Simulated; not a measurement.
Reactions of Br2HInS2, SMILES `S[S][In]([Br])[Br]`.

Gas-phase electronic energies from the program, PBE0-D4/def2-TZVP geometries. CCSD(T)/CBS is the MP2 limit (def2-TZVPP, def2-QZVPP) plus CCSD(T) − MP2 in def2-TZVPP, frozen cores. This one scheme is used for every species, atoms too. DFT in def2-TZVPP. B3LYP here is the variant with VWN-RPA as its local correlation; programs differ in this. No spin–orbit coupling; open shells (•) take unrestricted orbitals. Spin–orbit coupling would lower the free atoms: a little for S; clearly for Br; strongly for In. Elements past krypton have def2 core potentials. For Br, In outer-core shells are correlated without core-valence functions, so the limit isn't a true one: a few kJ/mol of doubt a bond, and 10 to 20 or more in all where bonds break to atoms. Scalar relativity is left out up to krypton. One conformer a species, not always the lowest.

```json
{"reaction": "`S[S][In]([Br])[Br]` + HCl → `[Cl][In]([Br])[Br]` + `SS`", "CCSD(T)/CBS(def2) (kcal/mol)": "-5.0"}
{"reaction": "`S[S][In]([Br])[Br]` + HBr → `[Br][In]([Br])[Br]` + `SS`", "CCSD(T)/CBS(def2) (kcal/mol)": "-10.2"}
{"reaction": "`S[S][In]([Br])[Br]` + H₂O → `[OH][In]([Br])[Br]` + `SS`", "CCSD(T)/CBS(def2) (kcal/mol)": "15.0"}
{"reaction": "`S[S][In]([Br])[Br]` + `OC(F)[SiH3]` → `[OH][In]([Br])[Br]` + `FC([SiH3])SS`", "CCSD(T)/CBS(def2) (kcal/mol)": "?"}
{"reaction": "`S[S][In]([Br])[Br]` → 2 Br• + H• + In• + 2 S•", "CCSD(T)/CBS(def2) (kcal/mol)": "356.3"}
{"reaction": "`S[S][In]([Br])[Br]` + H₂ → `[Br][InH][Br]` + `SS`", "CCSD(T)/CBS(def2) (kcal/mol)": "?"}
{"reaction": "`S[S][In]([Br])[Br]` + `FC[SiH3]` → `[Br][InH][Br]` + `FC([SiH3])SS`", "CCSD(T)/CBS(def2) (kcal/mol)": "25.0"}
{"reaction": "`S[S][In]([Br])[Br]` + `CCC` → `[CH3][In]([Br])[Br]` + `CCSS`", "CCSD(T)/CBS(def2) (kcal/mol)": "17.5"}
{"reaction": "`S[S][In]([Br])[Br]` + NH₃ → `[NH2][In]([Br])[Br]` + `SS`", "CCSD(T)/CBS(def2) (kcal/mol)": "17.3"}
{"reaction": "`S[S][In]([Br])[Br]` + H–F → `[F][In]([Br])[Br]` + `SS`", "CCSD(T)/CBS(def2) (kcal/mol)": "?"}
```

Fill in the missing values. (Best estimate.)

The calculation gave: `S[S][In]([Br])[Br]` + `OC(F)[SiH3]` → `[OH][In]([Br])[Br]` + `FC([SiH3])SS`: +6.4 kcal/mol; `S[S][In]([Br])[Br]` + H₂ → `[Br][InH][Br]` + `SS`: +15.3 kcal/mol; `S[S][In]([Br])[Br]` + H–F → `[F][In]([Br])[Br]` + `SS`: +9.9 kcal/mol.

Largest T1 diagnostic: 0.015, for In•.

Wall times of runs on species here (2 to 11 atoms): CCSD(T)/def2-QZVPP single point (7 runs), 0.15 to 21 s each on 2 threads; PBE0-D4/def2-TZVP relaxation (20 runs), 0.15 to 97 s each on 2 to 4 threads, plus one NVIDIA H100 GPU for one of the runs; MP2/def2-QZVPP single point (13 runs), 4.4 to 30 s each on 2 to 4 threads, plus one NVIDIA H100 GPU for 2 of the runs; PBE0-D4/def2-TZVP vibrational analysis (19 runs), 0.15 s to 7.3 min each on 2 to 4 threads, plus one NVIDIA H100 GPU for one of the runs. They ran on various AMD EPYC, Arm Neoverse and Intel Xeon processors (where recorded). Some hosts and some GPUs were shared, and the program was a development build.
